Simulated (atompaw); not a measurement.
**Scattering properties, PAW (atompaw) potential for magnesium (Mg)**

* Element: Mg (Z = 12)
* Generator: atompaw 4.2.0.5
* Type: PAW
* Functional: PBE
* Relativity: scalar-relativistic
* Frozen core: [He]
* Valence charge: 10
* Reference configuration: 2s2 2p6 3s2 3p0
* Partial waves: 2s (bound): rc 0.80 bohr; 3s (bound): rc 1.50 bohr; 2p (bound): rc 0.70 bohr; 3p (bound, empty): rc 1.05 bohr; 3d channel at -0.1 Ry: rc 1.20 bohr; 3d channel at 2.05 Ry: rc 1.20 bohr
* Local potential: bessel scheme, radius 1.30 bohr
* Core correction: smooth core density matched at 1.15 bohr
* Augmentation charge: sinc compensation charge, radius 1.20 bohr; PAW radius 1.50 bohr; waves and projectors: custom polynom gramschmidtortho

The phase is arctan(r·u′/u) with u = r·R(r), unwrapped; energies in Ry, scanned from -8 to 5 Ry. A pole is an energy at which the radial function vanishes at the test radius. The pseudo phase is shifted by a multiple of π to meet the all-electron one at the reference energy, and phase errors are pseudo minus all-electron; the curves can meet again beyond the range given. Levels narrower than the energy grid can be missing from the lists of poles.

Question: For each channel, where are the poles, and over which energies does the pseudopotential scatter like the atom?

Answer:

```tsv
channel	radius (bohr)	reference energy (Ry)	poles, all-electron	poles, pseudo	unbroken range about the reference energy with phases within 0.05 rad	phase error 1 Ry above the reference energy (rad)
s	1.51	-0.35	-5.50	-5.50	the whole range	-0.000
p	1.51	-0.10	-3.00	-3.00	the whole range	+0.000
d	1.51	-0.10	none	none	the whole range	+0.000
```

Phases in the d channel:

| E (Ry) | all-electron | pseudo |
| --- | --- | --- |
| -8.00 | 1.352 | 1.352 |
| -7.76 | 1.349 | 1.349 |
| -7.52 | 1.346 | 1.346 |
| -7.28 | 1.343 | 1.343 |
| -7.04 | 1.340 | 1.340 |
| -6.80 | 1.336 | 1.336 |
| -6.56 | 1.333 | 1.333 |
| -6.32 | 1.329 | 1.329 |
| -6.08 | 1.325 | 1.325 |
| -5.84 | 1.321 | 1.321 |
| -5.60 | 1.317 | 1.317 |
| -5.36 | 1.313 | 1.313 |
| -5.12 | 1.308 | 1.308 |
| -4.88 | 1.303 | 1.303 |
| -4.64 | 1.298 | 1.298 |
| -4.40 | 1.293 | 1.293 |
| -4.16 | 1.287 | 1.287 |
| -3.92 | 1.281 | 1.281 |
| -3.68 | 1.274 | 1.274 |
| -3.44 | 1.268 | 1.268 |
| -3.20 | 1.260 | 1.260 |
| -2.96 | 1.252 | 1.252 |
| -2.72 | 1.244 | 1.244 |
| -2.48 | 1.235 | 1.235 |
| -2.24 | 1.225 | 1.225 |
| -2.00 | 1.214 | 1.214 |
| -1.76 | 1.203 | 1.203 |
| -1.52 | 1.190 | 1.190 |
| -1.28 | 1.176 | 1.176 |
| -1.04 | 1.161 | 1.161 |
| -0.80 | 1.144 | 1.144 |
| -0.56 | 1.125 | 1.125 |
| -0.32 | 1.103 | 1.103 |
| -0.08 | 1.079 | 1.079 |
| 0.16 | 1.052 | 1.052 |
| 0.40 | 1.021 | 1.021 |
| 0.64 | 0.984 | 0.984 |
| 0.88 | 0.942 | 0.942 |
| 1.12 | 0.891 | 0.891 |
| 1.36 | 0.831 | 0.831 |
| 1.60 | 0.758 | 0.758 |
| 1.84 | 0.670 | 0.670 |
| 2.08 | 0.561 | 0.561 |
| 2.32 | 0.427 | 0.427 |
| 2.56 | 0.266 | 0.266 |
| 2.80 | 0.078 | 0.078 |
| 3.04 | -0.128 | -0.128 |
| 3.28 | -0.337 | -0.337 |
| 3.52 | -0.532 | -0.532 |
| 3.76 | -0.702 | -0.702 |
| 4.00 | -0.844 | -0.844 |
| 4.24 | -0.961 | -0.961 |
| 4.48 | -1.056 | -1.056 |
| 4.72 | -1.134 | -1.133 |
| 4.96 | -1.198 | -1.198 |

The atompaw run behind this took 1.5 s of wall time on one thread (processor not recorded).
